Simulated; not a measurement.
Reaction (formal exchange of groups at a C–Si bond): `OC(Cl)[SiH2]Cl` + `C#C` → `C#CC(O)Cl` + `[SiH3]Cl`

Program: an electronic-structure code. Geometries: PBE0-D4/def2-TZVP. ΔE: electronic, gas phase. CCSD(T)/CBS is the MP2 limit (def2-TZVPP, def2-QZVPP) plus CCSD(T) − MP2 in def2-TZVPP, frozen cores. This one scheme is used for every species. One conformer a species, not always the lowest.

| species | CCSD/def2-TZVPP energy (Eh) |
| --- | --- |
| `OC(Cl)[SiH2]Cl` | -1324.08297 |
| `C#C` | -77.17272 |
| `C#CC(O)Cl` | -650.64407 |
| `[SiH3]Cl` | -750.60681 |

(1) Work out ΔE.

Largest T1 diagnostic among the species: 0.013.

Results:

(1) ΔE = (-650.64407) + (-750.60681) − (-1324.08297) − (-77.17272) = 0.00481 Eh = +12.6 kJ/mol. CCSD(T)/CBS gives +19.1 kJ/mol.

In def2-TZVPP, CCSD(T) changes the Hartree–Fock value by +11.4 kJ/mol (the triples alone add +1.3 kJ/mol) and MP2 changes it by +9.9 kJ/mol. The D4 term adds +7.4 kJ/mol with B3LYP and +4.0 kJ/mol with PBE0; it sums over pairs of atoms, weighted by their polarisabilities, and B3LYP, whose exchange is more repulsive, gets the larger term.

B3LYP here is the variant with VWN-RPA as its local correlation; programs differ in this.

Wall-clock times of runs on species here (4 to 9 atoms): PBE0-D4/def2-TZVPP single point (4 runs), 0.4 to 4.3 s each; PBE0-D4/def2-TZVP vibrational analysis (4 runs), 6 s to 2.3 min each. They ran on 2 to 4 threads of Arm Neoverse V1 or Arm Neoverse V2 (where recorded). Some hosts were shared with other jobs. The program was a development build.
